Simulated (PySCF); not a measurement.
Species: C2H8BF2NSi.
Numbering: `[CH3:1][N:2]([CH3:3])[SiH2:4][B:5]([F:6])[F:7]`

Method: delta-SCF UKS SCAN, pcX-2 on the ionised atom, pcseg-1 elsewhere, spin-free X2C in PySCF 2.14.0. Binding energies are ΔSCF values: E(core-ionised, relaxed orbitals) − E(ground state) at a fixed geometry, referred to the vacuum level.

Some binding energies are withheld.

```csv
atom(s),bonded to,level,binding energy (eV)
C1/C3,N and 3 H,C 1s,291.57
N2,2 C and Si,N 1s,404.44
F6/F7,B,F 1s,?
Si4,"N, 2 H and B",Si 1s,1846.62
Si4,"N, 2 H and B",Si 2p3/2,?
```

(1) Fill in Si 2p3/2 for Si4.

(2) What is the F 1s binding energy of F6/F7?

(3) Which photon energy gives electrons from F 1s of F6/F7 a kinetic energy of 50 eV, and what is their de Broglie wavelength?

Answers

(1) 106.80 eV (SiH2 silicon), with 2p1/2 at 107.43 eV.

(2) 693.49 eV (boron-bound fluorine).

(3) hν = 693.49 + 50 = 743.49 eV, recoil neglected; λ = 12.264 Å/√(E/eV) = 1.73 Å.

One atom of each set of topologically equivalent atoms was ionised and stands for the set; in this conformer not all members are related by symmetry, and their own values weren't computed. Not every level is listed. 2p3/2 and 2p1/2 are the ΔSCF energy of one spin-free 2p hole plus the eigenvalues of a spin–orbit and ligand-field matrix of the shell. 2p1/2 minus 2p3/2 (ligand field included): Si 0.62 eV. No level of boron is listed. Geometry: PBE0-D3(BJ)/def2-SVP, one conformer, isolated molecule.

Conformer computed: `[CH3:1][N:2]([CH3:3])[SiH2:4][B:5]([F:6])[F:7]`: C1–N2–Si4–B5 44°, N2–Si4–B5–F6 180°.

The PySCF run behind this (15 atoms in its input) took 3.6 min on one thread of Arm Neoverse N1, with a peak memory of 0.6 GiB. The host was shared with other jobs, which can slow a run.
